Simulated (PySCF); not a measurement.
The numbers are results of PySCF with ωB97X-D3(BJ)/def2-TZVP // PBE0-D3(BJ)/def2-SVP, not measurements. All species are isolated molecules in the gas phase. One relaxed conformer stands for a flexible species; it need not be the lowest. Excitations are Tamm–Dancoff values on a coarser integration grid. The basis has no diffuse functions, so Rydberg states are missing or too high.

Reference species (SMILES): `F[Si]1(F)C=CC=C1c1cccs1` (Si–C–C–S torsion 180°) (neutral, multiplicity 1).

| Item | Result |
|---|---|
| brightest of the four lowest singlets (TDA) | 3.68 eV |
| S1 excitation (TDA) | 3.68 eV |

Changed species: `c1coc(-c2cccs2)c1` (O–C–C–S torsion 180°) (E = O; the reference has E = [Si](F)(F)).

Problem. Give the shifts of the brightest of the four lowest singlets (TDA) and S1 excitation (TDA).

Solution. the brightest of the four lowest singlets (TDA) rises by 0.98 eV, to 4.66 eV; the S1 excitation (TDA) increases by 0.98 eV, to 4.66 eV.
